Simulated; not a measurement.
Neutral moscovium, configuration [Rn] 5f14 6d10 7s2 7p3 (a chosen configuration; the ground configuration is not known). Method: Dirac Kohn-Sham, PBE, spin-unpolarised, spherical densities, finite nucleus; open shells are shared between the two j in proportion to 2j + 1; Fermi nuclear charge, rms radius 6.1 fm (estimated from 0.836 A^(1/3) + 0.57 fm); computed with a radial shooting solver on a logarithmic mesh with Libxc functionals.

Normalised radial functions P(r) = r R(r) (large component), r in bohr:

r           5f7/2    6p3/2
0.001609   0.0000   0.0084
0.001888   0.0000   0.0110
0.002216   0.0000   0.0145
0.0026     0.0000   0.0189
0.003076   0.0000   0.0249
0.003609   0.0000   0.0323
0.004236   0.0000   0.0415
0.005011   0.0000   0.0537
0.00588    0.0001   0.0680
0.0069     0.0002   0.0854
0.008162   0.0003   0.1069
0.009579   0.0005   0.1306
0.01124    0.0009   0.1567
0.0133     0.0017   0.1854
0.0156     0.0029   0.2117
0.01831    0.0051   0.2335
0.02166    0.0090   0.2465
0.02542    0.0153   0.2434
0.02983    0.0255   0.2188
0.03529    0.0428   0.1641
0.04141    0.0686   0.0822
0.0486     0.1073  -0.0250
0.05749    0.1662  -0.1507
0.06746    0.2439  -0.2590
0.07917    0.3441  -0.3244
0.0929     0.4642  -0.3152
0.1099     0.6002  -0.2045
0.129      0.7176  -0.0124
0.1513     0.7918   0.2157
0.179      0.7827   0.4047
0.2101     0.6556   0.4451
0.2465     0.3958   0.2978
0.2916    -0.0041  -0.0282
0.3422    -0.4521  -0.3822
0.4016    -0.8837  -0.6144
0.4751    -1.2228  -0.5853
0.5575    -1.3716  -0.2725
0.6543    -1.3370   0.2161
0.774     -1.1438   0.7288
0.9083    -0.8796   1.0531
1.066     -0.6065   1.1419
1.261     -0.3641   1.0094
1.48      -0.1987   0.7612
1.736     -0.0956   0.4948
2.054     -0.0382   0.2686
2.41      -0.0136   0.1282
2.829     -0.0041   0.0518
3.319     -0.0010   0.0174
3.927     -0.0002   0.0044
4.608     0.0000   0.0009
5.407     0.0000   0.0001
6.397     0.0000   0.0000
7.507     0.0000   0.0000
8.809     0.0000   0.0000
10.42     0.0000   0.0000
12.23     0.0000   0.0000

5f7/2: eigenvalue -106.43 eV, 1 radial node at r = 0.291 bohr, <r> = 0.665 bohr, 90 % of the charge inside 0.996 bohr. 6p3/2: eigenvalue -74.107 eV, 4 radial nodes at r = 0.0469, 0.130, 0.288, 0.612 bohr, <r> = 1.14 bohr, 90 % of the charge inside 1.61 bohr.

Cost: the calculation behind this needed 0.25 s (wall time) on one thread (processor not recorded).
